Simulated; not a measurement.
# Ligand exchange: GaH2(CH3) + Ti(CH3)3F → GaH2F + Ti(CH3)4

Species: GaH2(CH3), singlet; Ti(CH3)3F, singlet; GaH2F `[F][GaH2]`, singlet; Ti(CH3)4, singlet. The partners trade CH3 for F: Ga–CH3 and Ti–F bonds give way to Ga–F and Ti–CH3.

Shapes, held fixed at every level: PBE0-D4/def2-TZVP. Programs: an electronic-structure code. Electronic energies: no zero-point or thermal term.

```csv
level,kind,ΔE (kJ/mol),less CCSD(T)/def2-TZVPP
HF/def2-SVP,Hartree–Fock,+122.8,+0.7
HF/def2-TZVPP,Hartree–Fock,+122.6,+0.5
SPW92/def2-TZVPP,LDA,+132.0,+9.9
r2SCAN-D4/def2-TZVPP,meta-GGA,+123.1,+1.0
BHLYP-D4/def2-TZVPP,global hybrid,+121.1,-1.0
PBE0-D4/def2-TZVPP,global hybrid,+124.3,+2.2
CCSD(T)/def2-TZVPP,coupled cluster or CI,+122.1,0.0
```

The highest level, CCSD(T)/def2-TZVPP, gives ΔE = +122.1 kJ/mol; the levels span +121.1 to +132.0. The column of differences is taken from that level and isn't an error. No measured value is set beside it here. Relativity is left out for Ga. Outer-core shells of Ga, Ti are correlated, in sets that cover them unevenly.

Timing: 26 timed runs behind this (inputs of 4 to 17 atoms) took 0.75 s to 7.6 min of wall time each (median 4.5 s), on 2 to 8 threads of AMD EPYC 7R13 or Arm Neoverse V1 (where recorded), plus one NVIDIA H100 GPU for 6 of the runs. Some hosts and some GPUs were shared, so the times are rough. The program was a development build.
